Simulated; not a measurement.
`Sc1sc(-c2sc(-c3sc(-c4sc(-c5sc(-c6sc(S)c7c6OCCO7)c6c5OCCO6)c5c4OCCO5)c4c3OCCO4)c3c2OCCO3)c2c1OCCO2`, relaxed as a singlet with RKS PBE-D4/def2-SVP, starting from the GFN2-xTB geometry. Force threshold 0.03 eV/Å.

Single mean-field runs in def2-SVP are fitted with def2-universal-jkfit.

Start:

```xyz
82

S     5.059   -0.456  -10.383
C     5.108    0.243   -8.777
S     3.793    0.121   -7.659
C     4.673    1.013   -6.438
C     4.085    1.200   -5.150
S     2.348    1.236   -4.967
C     2.465    1.320   -3.236
C     1.318    1.326   -2.393
S     1.398    0.792   -0.743
C    -0.303    1.089   -0.505
C    -0.958    0.829    0.752
S    -1.135   -0.781    1.391
C    -1.982   -0.203    2.792
C    -2.465   -1.062    3.838
S    -3.612   -2.341    3.552
C    -3.721   -2.697    5.248
C    -4.621   -3.673    5.748
S    -4.845   -3.947    7.454
C    -6.083   -5.127    7.147
S    -6.907   -5.952    8.455
C    -6.296   -5.299    5.806
C    -5.461   -4.477    5.012
O    -5.492   -4.482    3.649
C    -6.196   -5.601    3.146
C    -7.501   -5.811    3.918
O    -7.236   -6.144    5.268
C    -2.890   -1.875    5.975
C    -2.188   -0.945    5.176
O    -1.303   -0.048    5.699
C    -1.453    0.080    7.099
C    -1.583   -1.290    7.770
O    -2.752   -1.955    7.331
C    -2.109    1.160    2.750
C    -1.538    1.744    1.590
O    -1.567    3.089    1.354
C    -2.547    3.734    2.144
C    -2.467    3.270    3.600
O    -2.751    1.889    3.710
C    -0.874    1.596   -1.644
C     0.037    1.707   -2.723
O    -0.327    2.154   -3.960
C    -1.733    2.173   -4.114
C    -2.398    2.783   -2.879
O    -2.186    1.960   -1.749
C     3.785    1.340   -2.844
C     4.701    1.283   -3.920
O     6.052    1.264   -3.733
C     6.419    1.049   -2.383
C     5.525    1.839   -1.425
O     4.179    1.421   -1.539
C     5.912    1.379   -6.911
C     6.154    0.939   -8.237
O     7.315    1.200   -8.921
C     8.052    2.243   -8.316
C     8.112    2.057   -6.798
O     6.822    2.128   -6.224
H     6.292   -0.053  -10.680
H    -7.759   -6.587    7.651
H    -5.576   -6.505    3.234
H    -6.391   -5.392    2.095
H    -8.073   -6.644    3.507
H    -8.095   -4.888    3.872
H    -0.563    0.601    7.454
H    -2.347    0.679    7.322
H    -1.674   -1.190    8.852
H    -0.699   -1.896    7.529
H    -2.345    4.804    2.063
H    -3.547    3.510    1.747
H    -3.214    3.781    4.210
H    -1.461    3.476    3.991
H    -2.104    1.148   -4.251
H    -1.936    2.760   -5.010
H    -1.976    3.780   -2.696
H    -3.478    2.857   -3.011
H     7.459    1.371   -2.299
H     6.343   -0.021   -2.143
H     5.605    2.912   -1.649
H     5.813    1.658   -0.388
H     9.048    2.203   -8.759
H     7.582    3.209   -8.545
H     8.570    1.086   -6.566
H     8.696    2.855   -6.337
```

```csv
step,energy (eV),largest force component (eV/Å),SCF passes
1,-148820.7612,0.740,39
2,-148821.1615,0.282,21
3,-148821.2330,0.103,21
4,-148821.2506,0.131,22
5,-148821.2639,0.332,22
6,-148821.2803,0.405,21
7,-148821.2985,0.169,23
8,-148821.3244,0.179,22
9,-148821.3312,0.632,22
10,-148821.3471,0.316,22
11,-148821.3666,0.124,22
13,-148821.3903,0.334,22
15,-148821.4142,0.068,21
17,-148821.4325,0.278,21
19,-148821.4477,0.239,21
21,-148821.4681,0.183,21
23,-148821.4854,0.209,20
25,-148821.5017,0.244,21
27,-148821.5183,0.147,21
29,-148821.5291,0.167,21
31,-148821.5392,0.128,21
33,-148821.5446,0.082,21
35,-148821.5496,0.073,21
37,-148821.5527,0.075,21
39,-148821.5549,0.054,21
41,-148821.5559,0.035,22
43,-148821.5562,0.022,22
```

Force components are those of the run's own axes.

End:

```xyz
82

S     5.240    2.052  -10.556
C     5.226    1.739   -8.831
S     3.737    1.679   -7.907
C     4.574    1.280   -6.416
C     3.854    1.079   -5.186
S     2.421    2.033   -4.824
C     2.149    1.202   -3.298
C     1.059    1.521   -2.426
S     0.829    0.745   -0.864
C    -0.638    1.659   -0.529
C    -1.356    1.462    0.701
S    -1.439   -0.121    1.461
C    -2.413    0.470    2.800
C    -2.828   -0.407    3.862
S    -3.240   -2.085    3.533
C    -3.584   -2.423    5.225
C    -3.962   -3.723    5.696
S    -4.247   -4.078    7.395
C    -4.593   -5.769    7.067
S    -4.920   -6.910    8.357
C    -4.485   -6.036    5.706
C    -4.135   -4.884    4.939
O    -3.975   -4.917    3.581
C    -3.808   -6.252    3.097
C    -4.843   -7.182    3.719
O    -4.692   -7.256    5.139
C    -3.406   -1.261    5.978
C    -2.969   -0.134    5.223
O    -2.671    1.062    5.807
C    -3.236    1.176    7.113
C    -2.979   -0.082    7.934
O    -3.601   -1.219    7.329
C    -2.665    1.832    2.636
C    -2.049    2.394    1.475
O    -2.115    3.726    1.185
C    -3.182    4.377    1.873
C    -3.214    3.970    3.342
O    -3.443    2.568    3.480
C    -0.916    2.527   -1.585
C     0.043    2.456   -2.637
O    -0.036    3.219   -3.768
C    -1.335    3.788   -3.950
C    -1.866    4.356   -2.640
O    -2.015    3.331   -1.657
C     3.151    0.250   -3.099
C     4.101    0.168   -4.159
O     5.111   -0.749   -4.165
C     4.912   -1.781   -3.198
C     4.465   -1.205   -1.860
O     3.202   -0.550   -1.992
C     5.946    1.192   -6.651
C     6.311    1.437   -8.015
O     7.601    1.403   -8.448
C     8.547    1.421   -7.375
C     8.113    0.508   -6.235
O     6.873    0.945   -5.681
H     5.483    3.400  -10.513
H    -6.287   -6.808    8.377
H    -2.781   -6.615    3.333
H    -3.928   -6.209    1.997
H    -4.724   -8.214    3.334
H    -5.868   -6.823    3.466
H    -2.760    2.056    7.589
H    -4.333    1.360    7.038
H    -3.410    0.013    8.950
H    -1.882   -0.256    8.025
H    -3.008    5.466    1.771
H    -4.154    4.124    1.390
H    -4.041    4.482    3.873
H    -2.251    4.247    3.831
H    -2.035    3.012   -4.336
H    -1.229    4.583   -4.713
H    -1.175    5.146   -2.263
H    -2.869    4.803   -2.787
H     5.881   -2.309   -3.094
H     4.150   -2.506   -3.566
H     5.229   -0.485   -1.484
H     4.330   -2.007   -1.108
H     9.514    1.090   -7.801
H     8.665    2.462   -6.994
H     8.017   -0.540   -6.603
H     8.856    0.530   -5.414
```

By distances, no bond broke or formed. The bond that changes most is S1–H57, from 1.33 to 1.37 Å (atoms count from 1).

The force fell under the threshold at step 42, but the optimiser went on. No frequencies were taken in this run, so the end may be a saddle point.

Run time 2.8 min (11 threads of AMD EPYC 7R13 on a shared host and a whole NVIDIA H100 80GB HBM3), peak host memory 1.5 GiB.
